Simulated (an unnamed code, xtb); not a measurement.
CH3F2Ga: where a starting geometry ends

The starting geometry of this gas-phase singlet has its atoms placed at random.

```xyz
7

C    -0.0604   -1.1591   -1.9311
F    -0.0853   -1.5951   -0.7777
F    -1.5991    0.1379    0.8736
Ga    0.7116   -0.6169    0.6815
H    -0.7725   -0.0802    0.3637
H     0.6186    0.5011    1.4888
H     1.8420   -1.3454   -0.2722
```

Task: One run relaxed it with r2SCAN-D4/def2-SVP. What is a likely outcome?

Result: It ends as `F[CH](F)[GaH2]`. Distances that change by over a tenth: C1–F2 (1.23 → 1.39 Å), Ga4–H6 (1.38 → 1.56 Å). Contacts that open: F2–Ga4 (1.93 → 2.66 Å), F3–H5 (1.00 → 2.00 Å), Ga4–H5 (1.61 → 2.73 Å). Contacts that close: C1–F3 (3.45 → 1.37 Å), C1–Ga4 (2.78 → 2.01 Å), C1–H5 (2.63 → 1.11 Å).

The energy falls by 9.87 eV over 37 steps:

```
step  E − E(last) (eV)
   1             9.871
   5             5.368
   9             4.168
  13             3.775
  17             3.558
  21             3.490
  25             3.295
  29             2.464
  33             0.022
  37             0.000
```

Final geometry (Å):

```yaml
atoms:
  - { symbol: C, position_ang: [-0.6845, -0.5091, -0.3384] }
  - { symbol: F, position_ang: [-0.9920, -1.8616, -0.4037] }
  - { symbol: F, position_ang: [-1.6057, 0.0809, 0.4799] }
  - { symbol: Ga, position_ang: [1.1491, -0.5390, 0.4724] }
  - { symbol: H, position_ang: [-0.8327, -0.0979, -1.3544] }
  - { symbol: H, position_ang: [1.2116, -0.7005, 2.0222] }
  - { symbol: H, position_ang: [2.4091, -0.5307, -0.4514] }
```

From the same start GFN2-xTB ends elsewhere, in pieces: CH2FGa + FH.

From so rough a start the end depends on the optimiser's path, so another program may land elsewhere. The end wasn't checked by frequencies. Run with the unnamed code, 73 s on 2 threads of Arm Neoverse V1, with other jobs on the host.
